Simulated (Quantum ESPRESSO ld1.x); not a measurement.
Results of a calculation; reference values are marked as such.
The table gives one normalised radial function P(r) = r R(r) of Am39+ in [Kr] 4d10 4f10 (r in bohr). Code: ld1.x of Quantum ESPRESSO 7.5. Model: scalar-relativistic Kohn-Sham, LDA (Slater exchange, VWN5 correlation), spin-polarised, spherical densities, point nucleus; open shells are filled with parallel spins first.

r	P
0.0009626	0.0001
0.001224	0.0001
0.001568	0.0002
0.001993	0.0004
0.002534	0.0008
0.003222	0.0016
0.004095	0.0030
0.005206	0.0055
0.006619	0.0103
0.008414	0.0190
0.01078	0.0354
0.01371	0.0637
0.01742	0.1122
0.02215	0.1922
0.02816	0.3172
0.0358	0.4988
0.04551	0.7359
0.05785	0.9968
0.07413	1.2036
0.09424	1.2012
0.1198	0.8488
0.1523	0.0940
0.1936	-0.8953
0.2461	-1.7250
0.3129	-1.9965
0.3978	-1.6302
0.5097	-0.9220
0.648	-0.3556
0.8238	-0.0845
1.047	-0.0110

Which n and l does it have? It may be an empty orbital.

Answer. n = 4, l = 2: the number of nodes gives n - l - 1 = 1, the rise at small r (about r^(l+1)) gives l, and the extent must fit the shell. The curve is that of 4d up; the table hardly tells the two spins or the two j apart. 4d up: eigenvalue -2137.5 eV, 1 radial node at r = 0.156 bohr, <r> = 0.323 bohr, 90 % of the charge inside 0.474 bohr.

Cost: the calculation behind this took 0.94 s on one thread (processor not recorded).
